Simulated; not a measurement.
Ru+, 43 electrons, occupied as [Ar] 3d10 4s2 4p5 4d8 (not the ground configuration). Calculated with a radial shooting solver on a logarithmic mesh with Libxc functionals: Dirac Kohn-Sham, PBEsol, spin-unpolarised, spherical densities, finite nucleus; open shells are shared between the two j in proportion to 2j + 1; Fermi nuclear charge, rms radius 4.4809 fm.

X-ray form factor f0, the Fourier transform of the density (f0(0) = 43):

| sin(theta)/lambda (1/angstrom) | f0 (electrons) |
|---|---|
| 0.05 | 42.318 |
| 0.1 | 40.467 |
| 0.15 | 37.900 |
| 0.2 | 35.077 |
| 0.25 | 32.324 |
| 0.3 | 29.813 |
| 0.4 | 25.707 |
| 0.5 | 22.690 |
| 0.6 | 20.416 |
| 0.8 | 16.930 |
| 1 | 13.966 |
| 1.25 | 10.823 |
| 1.5 | 8.526 |
| 2 | 6.114 |

Time and hardware: the calculation behind this took 0.12 s of wall time on one thread (processor not recorded).
